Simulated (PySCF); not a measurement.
trans-(1S,2S)-1,2-dimethylcyclopropane (C5H10), SMILES [C@H]1([C@@H](C)C1)C.

The structure is a stationary point at PBE0-D3(BJ)/def2-SVP.

Two levels are set side by side: TDDFT-PBE/def2-SVPD (PySCF) and TDDFT-ωB97X/def2-SVPD (PySCF). Vertical, same geometry. The lowest singlet is HOMO→LUMO 100 % with PBE and HOMO→LUMO 87 % with the other functional; states are paired by order. Differences are taken from unrounded values.

```tsv
quantity	TDDFT-ωB97X	TDDFT-PBE	TDDFT-PBE minus TDDFT-ωB97X
lowest singlet excitation (eV)	8.28	6.69	-1.59
lowest triplet excitation (TDA) (eV)	8.19	6.60	-1.59
```

Functionals without exact exchange tend to place singlet excitations lower, as here. Differences between two approximate levels are no errors against the true value.

Rough cost on one machine, each run with all the roots and properties that it gave: TDDFT-ωB97X against TDDFT-PBE about 7 times.
